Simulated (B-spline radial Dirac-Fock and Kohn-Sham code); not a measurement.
Compton profile of Am⁷⁶⁺

System: americium as Am⁷⁶⁺, configuration 1s2 2s2 2p6 3s2 3p6 3d1.

Input of the calculation (task.json; shells as n, l, electrons):

```json
{"items": [{
  "Z": 95,
  "q": 76,
  "cfg": [[1, 0, 2], [2, 0, 2], [2, 1, 6], [3, 0, 2], [3, 1, 6], [3, 2, 1]],
  "A": 243,
  "rrms": 5.9048,
  "do": ["scatter"],
  "s": [0.0, 0.05, 0.1, 0.15, 0.2, 0.25, 0.3, 0.35, 0.4, 0.45, 0.5, 0.6, 0.7, 0.8, 0.9, 1.0, 1.1, 1.2, 1.4, 1.6, 1.8, 2.0, 2.5, 3.0, 3.5, 4.0, 5.0, 6.0],
  "pz": [0, 0.1, 0.2, 0.3, 0.4, 0.5, 0.6, 0.8, 1.0, 1.2, 1.4, 1.6, 1.8, 2.0, 2.5, 3.0, 4.0, 5.0, 7.0, 10.0, 15.0, 20.0, 30.0, 40.0, 60.0, 100.0],
  "hv_scatter": [1000, 2000, 5000, 8047.8, 30000, 100000, 200000, 1000000]
}]}
```

Run with: `python xray_run.py task.json out`

Level of theory: the impulse approximation on configuration-average Dirac-Fock orbitals; a radial atomic solver. pz is in atomic units of momentum; subshell profiles are per electron, for a selection of subshells; open shells are spread over both j values by their weights.

```
 pz   J total   J 2s1/2   J 2p1/2   J 3p3/2   J 3d5/2
  0    0.4634    0.0251    0.0120    0.0332    0.0220
0.8    0.4625    0.0251    0.0120    0.0332    0.0220
  1    0.4620    0.0250    0.0120    0.0332    0.0220
1.2    0.4613    0.0250    0.0120    0.0332    0.0220
1.4    0.4605    0.0250    0.0120    0.0332    0.0220
1.6    0.4596    0.0249    0.0120    0.0332    0.0220
1.8    0.4586    0.0249    0.0120    0.0332    0.0220
  2    0.4575    0.0248    0.0120    0.0332    0.0220
2.5    0.4541    0.0247    0.0120    0.0331    0.0220
  3    0.4500    0.0245    0.0120    0.0331    0.0220
  4    0.4396    0.0241    0.0120    0.0328    0.0220
  5    0.4262    0.0235    0.0120    0.0322    0.0220
  7    0.3918    0.0221    0.0120    0.0300    0.0218
 10    0.3269    0.0193    0.0119    0.0240    0.0212
 15    0.2202    0.0141    0.0115    0.0116    0.0178
 20    0.1494   0.00919    0.0106   0.00417    0.0123
 30   0.08429   0.00306   0.00795   0.00174   0.00402
 40   0.05097   0.00101   0.00522   0.00149   0.00108
 60   0.01980  0.000607   0.00190  0.000473  8.75e-05
100  0.005020  0.000362  0.000282  3.73e-05  1.77e-06
```

J(0) = 0.4634. The 3p3/2 subshell gives the largest part, 29 %.

Mean momentum ⟨p⟩ by subshell (a.u.): 1s1/2 119, 2s1/2 42.5, 2p1/2 54.8, 2p3/2 43.4, 3s1/2 22.5, 3p1/2 26.5, 3p3/2 23.2, 3d3/2 27.5, 3d5/2 26.6.
